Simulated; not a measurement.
Cr(OAc)3 (C₆H₉CrO₆). Total charge 0; doublet. Geometry PBE-D4/def2-SVP; atoms count from 1.

```xyz
22

Cr   -0.014    0.023   -0.006
O     0.906    1.779    0.334
C     1.420    1.272    1.395
C     2.363    2.052    2.259
O     1.107    0.056    1.665
H     2.091    3.123    2.248
H     3.388    1.956    1.843
H     2.365    1.651    3.288
O    -0.659    0.244   -1.898
C     0.476   -0.197   -2.306
C     0.769   -0.376   -3.764
O     1.337   -0.500   -1.402
H     0.249    0.401   -4.355
H     0.380   -1.364   -4.085
H     1.858   -0.353   -3.945
O    -1.716    0.232    1.045
C    -1.927   -1.027    0.899
C    -3.119   -1.697    1.510
O    -1.053   -1.685    0.226
H    -3.984   -1.009    1.509
H    -2.884   -1.947    2.566
H    -3.353   -2.634    0.973
```

Single mean-field runs in def2-TZVP are fitted with def2-universal-jkfit. The charge 0 doublet is spin-contaminated (final ⟨S²⟩ up to 1.75, 0.75 for a pure state). At PBE0-D4/def2-TZVP a quartet of charge 0 lies 1.12 eV below the doublet, each at its own geometry.

**Question.** Estimate the Mulliken populations from the PBE0/def2-TZVP orbitals of the program.

**Answer.** 
```json
{"atom": "Cr1", "charge (e)": "0.62", "spin (α − β)": "1.06", "d electrons": "4.36"}
{"atom": "O2", "charge (e)": "-0.41", "spin (α − β)": "-0.02", "d electrons": "–"}
{"atom": "C3", "charge (e)": "0.55", "spin (α − β)": "0.02", "d electrons": "–"}
{"atom": "C4", "charge (e)": "-0.41", "spin (α − β)": "0.00", "d electrons": "–"}
{"atom": "O5", "charge (e)": "-0.41", "spin (α − β)": "-0.02", "d electrons": "–"}
{"atom": "H6", "charge (e)": "0.16", "spin (α − β)": "0.00", "d electrons": "–"}
{"atom": "H7", "charge (e)": "0.16", "spin (α − β)": "0.00", "d electrons": "–"}
{"atom": "H8", "charge (e)": "0.16", "spin (α − β)": "0.00", "d electrons": "–"}
{"atom": "O9", "charge (e)": "-0.41", "spin (α − β)": "-0.02", "d electrons": "–"}
{"atom": "C10", "charge (e)": "0.55", "spin (α − β)": "0.02", "d electrons": "–"}
{"atom": "C11", "charge (e)": "-0.41", "spin (α − β)": "0.00", "d electrons": "–"}
{"atom": "O12", "charge (e)": "-0.41", "spin (α − β)": "-0.02", "d electrons": "–"}
{"atom": "H13", "charge (e)": "0.16", "spin (α − β)": "0.00", "d electrons": "–"}
{"atom": "H14", "charge (e)": "0.16", "spin (α − β)": "0.00", "d electrons": "–"}
{"atom": "H15", "charge (e)": "0.16", "spin (α − β)": "0.00", "d electrons": "–"}
{"atom": "O16", "charge (e)": "-0.41", "spin (α − β)": "-0.02", "d electrons": "–"}
{"atom": "C17", "charge (e)": "0.55", "spin (α − β)": "0.02", "d electrons": "–"}
{"atom": "C18", "charge (e)": "-0.41", "spin (α − β)": "0.00", "d electrons": "–"}
{"atom": "O19", "charge (e)": "-0.41", "spin (α − β)": "-0.02", "d electrons": "–"}
{"atom": "H20", "charge (e)": "0.16", "spin (α − β)": "0.00", "d electrons": "–"}
{"atom": "H21", "charge (e)": "0.16", "spin (α − β)": "0.00", "d electrons": "–"}
{"atom": "H22", "charge (e)": "0.16", "spin (α − β)": "0.00", "d electrons": "–"}
```
Mulliken values depend strongly on the basis.

**Question.** Where does the spin sit?

**Answer.** Summed by element: Cr 1.06, O -0.12, C 0.04, H 0.01, of 1 unpaired in all. Largest on single atoms: Cr1 1.06, O9 -0.02, O2 -0.02.

**Question.** And the Mayer bond orders between heavy atoms (over 0.3)?

**Answer.** Cr1–O2 0.62 (2.01 Å); Cr1–O5 0.61 (2.01 Å); Cr1–O9 0.62 (2.01 Å); Cr1–O12 0.61 (2.01 Å); Cr1–O16 0.62 (2.01 Å); Cr1–O19 0.61 (2.01 Å); O2–C3 1.38 (1.28 Å); C3–C4 1.00 (1.50 Å); C3–O5 1.39 (1.28 Å); O9–C10 1.38 (1.28 Å); C10–C11 1.00 (1.50 Å); C10–O12 1.39 (1.28 Å); O16–C17 1.38 (1.28 Å); C17–C18 1.00 (1.50 Å); C17–O19 1.39 (1.28 Å).
